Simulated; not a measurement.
Basis sets compared for cis-V(OEt)2(malonaldehydate)2 (C₁₀H₁₆O₆V). The state is a doublet with charge 0. Geometry PBE-D4/def2-SVP. The program on 2 threads of AMD EPYC 7R13 on a shared host and a share (18 GiB) of an NVIDIA H100 80GB HBM3; times are rough, and most runs start from earlier orbitals.

```xyz
33

C     2.664    0.086    1.371
C     2.920   -1.324    0.851
C    -0.296   -2.035   -1.099
C    -0.041   -3.532   -0.980
C    -0.151    3.309    0.049
C     0.561    3.151   -1.165
C     1.006    1.911   -1.637
C    -2.814    0.398    1.895
C    -3.575    0.685    0.754
C    -2.978    0.770   -0.521
O     1.304    0.413    1.479
O    -0.214   -1.422    0.164
O    -0.506    2.394    0.845
O     0.834    0.764   -1.095
O    -1.547    0.210    1.913
O    -1.738    0.649   -0.780
V    -0.196    0.332    0.557
H     3.156    0.839    0.706
H     3.116    0.217    2.383
H     4.008   -1.538    0.873
H     2.400   -2.078    1.476
H     2.562   -1.433   -0.191
H    -1.305   -1.841   -1.537
H     0.433   -1.557   -1.797
H    -0.131   -4.024   -1.970
H     0.976   -3.729   -0.584
H    -0.772   -3.999   -0.289
H    -0.434    4.352    0.337
H     0.797    4.048   -1.755
H     1.590    1.898   -2.587
H    -3.322    0.305    2.880
H    -4.660    0.821    0.853
H    -3.645    0.959   -1.396
```

Single mean-field runs in def2-TZVP are fitted with def2-universal-jkfit. Another isomer (doublet) lies 2.22 eV lower at PBE0-D4/def2-TZVP; other spin states weren't run for this one.

Binding counts from free atoms (C triplet, O triplet, V quartet, H doublet) in the same basis, without a counterpoise term.

| level | functions | energy (Eh) | HOMO (eV) | LUMO (eV) | binding per atom (eV) | wall time |
| --- | --- | --- | --- | --- | --- | --- |
| PBE-D4/def2-SVP | 335 | -1784.3216 | -4.02 | -3.39 | – | 3.7 s |
| PBE0-D4/def2-SVP | 335 | -1784.3209 | -6.41 | -2.60 | 4.62 | 4.4 s |

(1) Estimate the rows for PBE-D4/def2-TZVP (with forces), PBE0-D4/def2-TZVP.

Answers

(1) 
```json
{"level": "PBE-D4/def2-TZVP (with forces)", "functions": "637", "energy (Eh)": "-1785.3867", "HOMO (eV)": "-4.10", "LUMO (eV)": "-3.46", "binding per atom (eV)": "–", "wall time": "6.5 s"}
{"level": "PBE0-D4/def2-TZVP", "functions": "637", "energy (Eh)": "-1785.3799", "HOMO (eV)": "-6.42", "LUMO (eV)": "-2.55", "binding per atom (eV)": "–", "wall time": "6 s"}
```
